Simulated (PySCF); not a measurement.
Geometry (Å), atoms numbered from 1 in this order:
```xyz
15

C    -2.632   -0.388    0.382
S    -1.147   -1.377    0.119
C     0.049   -0.129   -0.016
C    -0.099    1.290    0.050
C     1.158    1.802   -0.121
O     2.062    0.838   -0.285
C     1.405   -0.346   -0.226
C     2.079   -1.610   -0.362
O     1.536   -2.670   -0.316
Br    4.009   -1.468   -0.632
H    -2.568    0.203    1.306
H    -3.454   -1.110    0.482
H    -2.842    0.266   -0.477
H    -1.012    1.858    0.204
H     1.532    2.823   -0.145
```

Non-relativistic Hamiltonian, no solvent model, one conformer, averaged over atoms made equivalent by symmetry, fast rotation or ring inversion. Shieldings: GIAO PBE0/pcSseg-1; PBE0-D3(BJ)/def2-SVP structure; PySCF.

Task: Predict the 2D correlation tables (HSQC, COSY, HMBC).

Result: 

HSQC (one-bond C–H):
```tsv
δH	δC
7.46 (H15)	152.3 (C5)
6.41 (H14)	115.3 (C4)
2.31 (H11/H12/H13)	18.5 (C1)
```

COSY cross peaks (H two or three bonds apart, from the bond graph; peaks can be absent where the dihedral angle is near 90°):
```tsv
δH	δH
7.46 (H15)	6.41 (H14)
```

HMBC (two and three bonds, from the bond graph):
```tsv
δH	δC
7.46 (H15)	146.7 (C3), 142.0 (C7), 115.3 (C4)
6.41 (H14)	152.3 (C5), 146.7 (C3), 142.0 (C7)
2.31 (H11/H12/H13)	146.7 (C3)
```

Chemical shifts δ = σref − σ; TMS for ¹H (31.27 ppm) and ¹³C (184.41 ppm), all at this level.

Short H···H contacts in this conformer between protons four or more bonds apart (candidates for NOE cross peaks, intensity ∝ r⁻⁶): H13···H14 2.52 Å.

The calculation has no spin–orbit term, so carbons bonded to Br come out too deshielded (the heavy-atom effect is absent). Shifts are as computed. Against solution values, carbons near 30 ppm lie about +2 ppm off and those near 130 ppm about +5 ppm; carbons on S a further +3 ppm, Br a further +13 ppm. Of 1309 compounds with measured shifts, 239 miss one by over three times the rms of a fit or turn the order of signals round; such compounds aren't used in these exercises.

The PBE0/pcSseg-1 NMR shielding run behind this (15 atoms in its input) needed 55 s on one thread of Arm Neoverse V1, with a peak memory of 1 GiB. The host was shared with other jobs, which can slow a run.
